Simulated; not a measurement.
Tc(CF3)(CO)5 (TcC₆O₅F₃), relaxed as a singlet with RKS PBE-D4/def2-SVP, starting from the GFN2-xTB geometry. Force threshold 0.03 eV/Å.

In the def2 sets Tc takes a core potential; there is no spin–orbit coupling.

Start:

```csv
atom,x (Å),y (Å),z (Å)
Tc1,-0.011,-0.274,0.358
C2,0.024,1.045,-1.363
F3,0.275,0.415,-2.553
F4,0.996,2.010,-1.304
F5,-1.119,1.753,-1.605
C6,0.018,-1.479,1.914
O7,0.044,-2.178,2.813
C8,-1.895,0.217,0.637
O9,-2.978,0.527,0.760
C10,1.868,-0.615,-0.120
O11,2.943,-0.767,-0.447
C12,0.532,1.294,1.415
O13,0.831,2.228,1.983
C14,-0.591,-1.696,-0.873
O15,-0.937,-2.479,-1.615
```

```
step  energy (eV)  largest force component (eV/Å)  SCF passes
   1  -26768.2796                           2.319          27
   2  -26768.4489                           0.472          22
   3  -26768.4835                           0.272          23
   4  -26768.4863                           0.045          24
   5  -26768.4866                           0.048          24
   6  -26768.4868                           0.039          23
   7  -26768.4869                           0.006          25
```

Force components are those of the run's own axes.

End:

```csv
atom,x (Å),y (Å),z (Å)
Tc1,-0.0089,-0.2692,0.3514
C2,0.0126,1.0848,-1.4106
F3,0.2623,0.4246,-2.5858
F4,0.9905,2.0431,-1.3209
F5,-1.1519,1.7706,-1.6167
C6,0.0203,-1.4835,1.9203
O7,0.0434,-2.1925,2.8349
C8,-1.9187,0.2295,0.6322
O9,-3.0221,0.5289,0.7773
C10,1.8980,-0.6261,-0.1200
O11,2.9965,-0.8165,-0.4120
C12,0.5465,1.3161,1.4291
O13,0.8615,2.2423,2.0381
C14,-0.5933,-1.7149,-0.8935
O15,-0.9369,-2.5373,-1.6240
```

By distances, no bond broke or formed. The bond that changes most is Tc1–C2, from 2.17 to 2.22 Å (atoms count from 1).

No frequencies were taken in this run, so the end may be a saddle point.

It took 49 s on 4 threads of Intel Xeon on a shared host.
